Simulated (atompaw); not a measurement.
Ra (Z = 88) PAW (atompaw): all-electron and pseudo phase curves

atompaw 4.2.0.5 input, output lines left out:

```
Ra 88
GGA-PBE scalarrelativistic loggrid 2001 logderivrange -5 5 251
7 7 6 4 0 0
7 1 0
6 2 0
0 0 0
c
c
c
c
c
v
v
c
c
c
c
v
v
c
c
c
v
c
2
3.00 2.40 2.85 2.85
n
n
y
2.7
n
custom rrkj gramschmidtortho sinc
bessel
2.85
2.35
3.00
3.00
3.00
3.00
```

The phase is arctan(r·u′/u) with u = r·R(r), unwrapped; energies in Ry, scanned from -5 to 5 Ry. A pole is an energy at which the radial function vanishes at the test radius. The pseudo phase is shifted by a multiple of π to meet the all-electron one at the reference energy, and phase errors are pseudo minus all-electron; the curves can meet again beyond the range given. Levels narrower than the energy grid can be missing from the lists of poles.

Q: For each channel, where are the poles, and over which energies does the pseudopotential scatter like the atom?

A:

```json
{"channel": "s", "radius (bohr)": "3.02", "reference energy (Ry)": "-0.24", "poles, all-electron": "-2.42, 3.40", "poles, pseudo": "-2.42, 3.20", "unbroken range about the reference energy with phases within 0.05 rad": "below 4.8", "phase error 1 Ry above the reference energy (rad)": "-0.014"}
{"channel": "p", "radius (bohr)": "3.02", "reference energy (Ry)": "-0.07", "poles, all-electron": "-0.77", "poles, pseudo": "-0.77, 3.57", "unbroken range about the reference energy with phases within 0.05 rad": "below 1.4", "phase error 1 Ry above the reference energy (rad)": "-0.007"}
{"channel": "d", "radius (bohr)": "3.02", "reference energy (Ry)": "-0.10", "poles, all-electron": "1.43", "poles, pseudo": "1.42", "unbroken range about the reference energy with phases within 0.05 rad": "below 3.8", "phase error 1 Ry above the reference energy (rad)": "-0.002"}
```

Phases in the d channel:

```
E (Ry)  all-electron  pseudo
 -5.00         1.426   1.415
 -4.76         1.415   1.411
 -4.52         1.409   1.406
 -4.28         1.404   1.401
 -4.04         1.398   1.395
 -3.80         1.392   1.389
 -3.56         1.385   1.382
 -3.32         1.377   1.375
 -3.08         1.368   1.366
 -2.84         1.358   1.356
 -2.60         1.347   1.344
 -2.36         1.333   1.331
 -2.12         1.317   1.314
 -1.88         1.296   1.294
 -1.64         1.271   1.269
 -1.40         1.237   1.235
 -1.16         1.191   1.189
 -0.92         1.122   1.120
 -0.68         1.010   1.008
 -0.44         0.799   0.798
 -0.20         0.337   0.336
  0.04        -0.461  -0.461
  0.28        -1.016  -1.017
  0.52        -1.269  -1.270
  0.76        -1.400  -1.401
  1.00        -1.480  -1.482
  1.24        -1.536  -1.537
  1.48        -1.579  -1.580
  1.72        -1.615  -1.615
  1.96        -1.647  -1.648
  2.20        -1.678  -1.679
  2.44        -1.711  -1.711
  2.68        -1.747  -1.747
  2.92        -1.790  -1.790
  3.16        -1.846  -1.847
  3.40        -1.924  -1.930
  3.64        -2.047  -2.068
  3.88        -2.267  -2.339
  4.12        -2.712  -2.945
  4.36        -3.430  -3.749
  4.60        -3.968  -4.178
  4.84        -4.234  -4.374
```

Run time: the atompaw run behind this took 13 s of wall time on one thread (processor not recorded).
